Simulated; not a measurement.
Reactions of C2H4OSi (`C#C[SiH2]O`).

Gas-phase electronic energies from the program, PBE0-D4/def2-TZVP geometries. CBS: MP2 limit from def2 TZ/QZ plus the TZ coupled-cluster correction, frozen cores. This one scheme is used for every species. def2 core potentials past Kr. For As, Sn outer-core shells are correlated without core-valence functions, which leaves a few kJ/mol of doubt a bond. Scalar relativity is left out up to krypton. Each species was taken in one conformer, which may not be the lowest.

Q: Order these by ΔE at CCSD(T)/CBS, lowest first. (An estimate is asked.)
A. `C#C[SiH2]O` + `N[AsH][SiH3]` → `C#CN[AsH][SiH3]` + silanol
B. `C#C[SiH2]O` + H–F → `O[SiH2]F` + acetylene
C. `C#C[SiH2]O` + `PS` → `O[SiH2]PS` + acetylene
D. `C#C[SiH2]O` + H–F → `C#C[SiH2]F` + H₂O
E. `C#C[SiH2]O` + `NBO` → `OBN[SiH2]O` + acetylene
F. `C#C[SiH2]O` + `[NH2][ZnH]` → `O[SiH2][NH][ZnH]` + acetylene
G. `C#C[SiH2]O` + `F[CH2][SnH3]` → `C#C[CH](F)[SnH3]` + silanol
H. `C#C[SiH2]O` + `OBF` → `O[SiH2]B(O)F` + acetylene

A: B (-111.1 kJ/mol), F (-49.6 kJ/mol), D (-41.3 kJ/mol), E (-15.0 kJ/mol), C (+17.1 kJ/mol), G (+61.7 kJ/mol), H (+73.6 kJ/mol), A (+100.4 kJ/mol).

Largest T1 diagnostic: 0.016, for `[NH2][ZnH]`.

Wall-clock times of runs on species here (2 to 11 atoms): PBE0-D4/def2-TZVP relaxation (19 runs), 0.76 to 56 s each; PBE0-D4/def2-TZVP vibrational analysis (17 runs), 0.8 s to 5.2 min each. They ran on 2 to 4 threads of various AMD EPYC, Arm Neoverse and Intel Xeon processors (where recorded). Some hosts were shared with other jobs. The program was a development build.
